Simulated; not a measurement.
Input (PBE0/def2-TZVP):

Input:
```yaml
crystal:
  periodic: [false, false, false]
  atoms:
    - {symbol: Ti, position_ang: [-0.00000000, -0.00000000, -0.42998028]}
    - {symbol: O, position_ang: [0.00000000, 0.00000000, 1.18244578]}
basis:
  gaussian:
    orbitals: def2-TZVP
hamiltonian:
  xc: {name: PBE0}
magnetization: {spin_polarized: true, initial_magnetization: 2}
relax: {f_tol: 0.003, max_steps: 100}
```

End of the output:

```
relax step   1: F+E_penalty+E_count = -25154.67411688 eV  Δ(F+E_penalty+E_count) = +0.000e0 eV  max|allowed force component| = 6.426e-1 eV/Å  Δτ_max = 0.0000 Å  (58 SCF iters, accepted)
these checks for a lower state are left out or cut short: starts, cluster_reference, orbital_swaps, neighbouring_geometries, increment
integrals: 0.02 GiB planned
617 factors; their error is unknown
mean field: 0.24 GiB planned
mean field evaluation 32: about -25154.6776 eV, gradient 2.1e-5 eV
mean field -25154.67764861 eV, -924.4173531336 hartree, gradient 2.0e-5 eV, S^2 2.016311; 0 other end points of the search recorded, 0 dependent functions left out
the calculation of the forces begins
reference -25154.67768207 eV, -924.4173543631 hartree; 16, 14 occupied and 60, 62 virtual orbitals, 617 factors
relax step   2: F+E_penalty+E_count = -25154.67764861 eV  Δ(F+E_penalty+E_count) = -3.532e-3 eV  max|allowed force component| = 2.643e-1 eV/Å  Δτ_max = 0.0039 Å  (42 SCF iters, accepted)
these checks for a lower state are left out or cut short: starts, cluster_reference, orbital_swaps, neighbouring_geometries, increment
integrals: 0.02 GiB planned
617 factors; their error is unknown
mean field: 0.24 GiB planned
mean field -25154.67834514 eV, -924.4173787305 hartree, gradient 2.0e-5 eV, S^2 2.015780; 0 other end points of the search recorded, 0 dependent functions left out
the calculation of the forces begins
reference -25154.67837854 eV, -924.4173799579 hartree; 16, 14 occupied and 60, 62 virtual orbitals, 617 factors
relax step   3: F+E_penalty+E_count = -25154.67834514 eV  Δ(F+E_penalty+E_count) = -6.965e-4 eV  max|allowed force component| = 5.332e-3 eV/Å  Δτ_max = 0.0027 Å  (41 SCF iters, accepted)
these checks for a lower state are left out or cut short: starts, cluster_reference, orbital_swaps, neighbouring_geometries, increment
integrals: 0.02 GiB planned
617 factors; their error is unknown
mean field: 0.24 GiB planned
mean field -25154.67834531 eV, -924.4173787369 hartree, gradient 2.1e-5 eV, S^2 2.015797; 0 other end points of the search recorded, 0 dependent functions left out
the calculation of the forces begins
reference -25154.67837871 eV, -924.4173799643 hartree; 16, 14 occupied and 60, 62 virtual orbitals, 617 factors
relax step   4: F+E_penalty+E_count = -25154.67834531 eV  Δ(F+E_penalty+E_count) = -1.728e-7 eV  max|allowed force component| = 3.290e-3 eV/Å  Δτ_max = 0.0001 Å  (27 SCF iters, accepted)
these checks for a lower state are left out or cut short: starts, cluster_reference, orbital_swaps, neighbouring_geometries, increment
integrals: 0.02 GiB planned
617 factors; their error is unknown
mean field: 0.24 GiB planned
mean field -25154.67834542 eV, -924.4173787408 hartree, gradient 2.2e-5 eV, S^2 2.015791; 0 other end points of the search recorded, 0 dependent functions left out
the calculation of the forces begins
reference -25154.67837882 eV, -924.4173799682 hartree; 16, 14 occupied and 60, 62 virtual orbitals, 617 factors
relax step   5: F+E_penalty+E_count = -25154.67834542 eV  Δ(F+E_penalty+E_count) = -1.061e-7 eV  max|allowed force component| = 2.546e-6 eV/Å  Δτ_max = 0.0000 Å  (27 SCF iters, accepted)
integrals: 0.02 GiB planned
617 factors; their error is unknown
mean field: 0.24 GiB planned
mean field evaluation 64: about -25154.5428 eV, gradient 1.0e-1 eV
mean field -25154.67834542 eV, -924.4173787408 hartree, gradient 2.2e-5 eV, S^2 2.015791; 2 other end points of the search recorded, 0 dependent functions left out
the calculation of the forces begins
reference -25154.67837882 eV, -924.4173799682 hartree; 16, 14 occupied and 60, 62 virtual orbitals, 617 factors
Total energy: -25154.67837882 eV, -924.4173799682 hartree
Atom 0 at    -0.000000     0.000000    -0.423471 Å, force     0.000000    -0.000000    -0.000003 eV/Å
Atom 1 at     0.000000    -0.000000     1.175937 Å, force    -0.000000     0.000000     0.000003 eV/Å
Dipole moment:    -0.000000     0.000000    -0.792557 e Å
```
